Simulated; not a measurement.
C₁₂H₈BrI (relaxed from a model of dibenziodolium bromide, whose bonding it doesn't keep) was relaxed with PBE-D4 (def2-SVP) in these states: charge -1 doublet, neutral singlet. The geometries follow in no particular order.

In the def2 sets I takes a core potential; there is no spin–orbit coupling.

A:

```xyz
22

Br   -1.301   -2.065   -2.023
C     3.340   -1.135    0.673
C     2.323   -2.104    0.579
C     1.010   -1.714    0.283
C     0.687   -0.345    0.091
C     1.713    0.616    0.215
C     3.028    0.223    0.478
I     1.696    3.210   -0.875
C    -1.693   -0.522   -0.938
C    -3.001   -0.023   -1.064
C    -3.371    1.147   -0.389
C    -2.417    1.819    0.392
C    -1.122    1.308    0.505
C    -0.715    0.107   -0.132
H     4.374   -1.442    0.909
H     2.553   -3.170    0.741
H     0.220   -2.480    0.231
H     3.822    0.988    0.537
H    -3.717   -0.552   -1.711
H    -4.396    1.537   -0.493
H    -2.678    2.758    0.906
H    -0.354    1.839    1.087
```

B:

```xyz
22

Br    1.1489    2.6792    0.0230
C     1.1308   -1.3301    3.1260
C     1.8578   -1.5866    1.9539
C     1.4104   -1.0717    0.7300
C     0.2366   -0.2931    0.6482
C    -0.4836   -0.0580    1.8400
C    -0.0443   -0.5653    3.0727
I    -2.2741    1.0819    1.7952
C     0.1120    1.5440   -1.1000
C    -0.3237    2.0372   -2.3391
C    -1.0867    1.2136   -3.1794
C    -1.4049   -0.0947   -2.7842
C    -0.9665   -0.5732   -1.5420
C    -0.2091    0.2375   -0.6715
H     1.4734   -1.7291    4.0932
H     2.7794   -2.1871    1.9925
H     1.9794   -1.2590   -0.1936
H    -0.6230   -0.3696    3.9868
H    -0.0612    3.0615   -2.6398
H    -1.4274    1.5997   -4.1525
H    -2.0020   -0.7437   -3.4424
H    -1.2220   -1.5934   -1.2171
```

Task: Judge from the bond lengths which geometry belongs to which state (an estimate).

Result: A is the charge -1 doublet (C6–I8 2.814 Å, Br1–C9 1.927 Å, C13–C14 1.420 Å); B is the neutral singlet (C6–I8 2.123 Å, Br1–C9 1.904 Å, C13–C14 1.410 Å).

At PBE-D4/def2-SVP the highest occupied level of the relaxed charge -1 doublet lies above zero (up to 0.56 eV). By energy differences its removal costs 0.42 eV (each at its own geometry, to the charge 0 singlet, at PBE-D4/def2-SVP); self-interaction error and the lack of diffuse functions both raise the level.

Of two timed runs behind this (PBE-D4/def2-SVP relaxation; inputs of 22 atoms), the shorter needed 7.5 s of wall time and the longer 54 s, on 4 threads of AMD EPYC 9R45. Launch command: `dft run in.yaml --threads 4 --pin off --events-out ev --progress --plain --max-ram 6963MiB`. The hosts were shared, and the program was a development build.
